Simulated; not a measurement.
Species: V I. Configuration: [Ar] 3d3 4s2 (the NIST ground configuration).

Method: scalar-relativistic Kohn-Sham, PBE, spin-unpolarised, spherical densities, finite nucleus; Fermi nuclear charge, rms radius 3.6002 fm; computed with a radial shooting solver on a logarithmic mesh with Libxc functionals.

Energy parts (eV):
part                      energy
total                 -25823.688
kinetic                26062.843
electron-nucleus      -61462.649
Hartree                10803.646
exchange-correlation   -1227.528

Orbitals (lengths in bohr, moments of r in powers of bohr; r(max) is where P^2 peaks; r(90%) holds 90 % of the orbital's charge):
orbital  occ.  eigenvalue (eV)      <r>       <r^4>  r(90%)   r(max)
1s          2        -5364.647  0.06644  0.00009070   0.119  0.04349
2s          2        -602.6381   0.3082     0.02216   0.479   0.2555
2p          6        -503.1586   0.2741     0.01759   0.450   0.2081
3s          2         -70.2352   0.9484       1.751    1.42   0.8195
3p          6         -44.0413    1.017       2.623    1.57   0.8450
3d          3          -5.1646    1.449       24.52    2.58   0.8925
4s          2          -4.7022    3.350       286.1    5.08    2.761
4p          0          -1.4439    4.723        1318    7.42    3.648

The highest occupied level is 4s at -4.702 eV. Summed over all electrons, <r^2> = 44.72 bohr^2, which gives a Langevin (diamagnetic) susceptibility term of -35.4 x 10^-6 cm^3/mol.

Run on one thread of a shared host, so times are rough (Arm Neoverse N1): 0.13 s of CPU time, 0.13 s wall, 16 iterations on 2437 mesh points.
